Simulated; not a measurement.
Basis-set series for C$_{3}$H$_{7}$AlS (`C=[C]([AlH2])SC`). Total charge 0; spin multiplicity 1. The geometry is a stationary point of PBE0-D4/def2-TZVP. It is one conformer, not always the lowest.

```tsv
functional	basis	functions	energy (Eh)	HOMO (eV)	LUMO (eV)
PBE0-D4	def2-TZVPP	275	-758.78013	-6.15	-1.75
PBE0-D4	def2-QZVPP	521	-758.80655	-6.17	-1.77
ωB97M-V	def2-TZVPP	275	-759.06925	-8.23	-0.07
ωB97M-V	def2-QZVPP	521	-759.09472	-8.25	-0.19
```

Q: Give the rows for def2-SVP. (An estimate is asked.)

A: the program gave:
```tsv
functional	basis	functions	energy (Eh)	HOMO (eV)	LUMO (eV)
PBE0-D4	def2-SVP	113	-758.42494	-6.06	-1.69
ωB97M-V	def2-SVP	113	-758.70729	-8.11	0.05
```

Wall times of runs on this molecule (12 atoms): PBE0-D4/def2-SVP single point, 1.2 s; PBE0-D4/def2-TZVP vibrational analysis, 3.4 min. They ran on 4 threads (processor not recorded). The program was a development build.
